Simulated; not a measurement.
The numbers below are computed, except where a source is named.
At56+, configuration [Ar] 3d10 4s1 (the NIST ground configuration). Level of theory: non-relativistic Kohn-Sham, LDA (Slater exchange, Perdew-Wang correlation), spin-unpolarised, spherical densities, point nucleus; relativity is left out, which matters for an element this heavy (a radial shooting solver on a logarithmic mesh with Libxc functionals).

Normalised radial functions P(r) = r R(r), r in bohr:

```
   r/bohr * 3d (the largest magnitude, 2.65, reaches the edge; | marks zero)
   0.0022 *
 0.003154 *
 0.004485 *
 0.006428 *
 0.009213 *
  0.01321 |*
  0.01878 |  *
  0.02691 |      *
  0.03858 |             *
  0.05485 |                          *
  0.07862 |                                          *
   0.1127 |                                                      *
   0.1615 |                                                  *
   0.2297 |                              *
   0.3292 |         *
   0.4718 |*
   0.6709 *
   0.9616 *
```

3d: eigenvalue -5839.2 eV, 0 radial nodes, <r> = 0.150 bohr, 90 % of the charge inside 0.230 bohr.

Time and hardware: the run behind this took 0.07 s of wall time on one thread (processor not recorded).
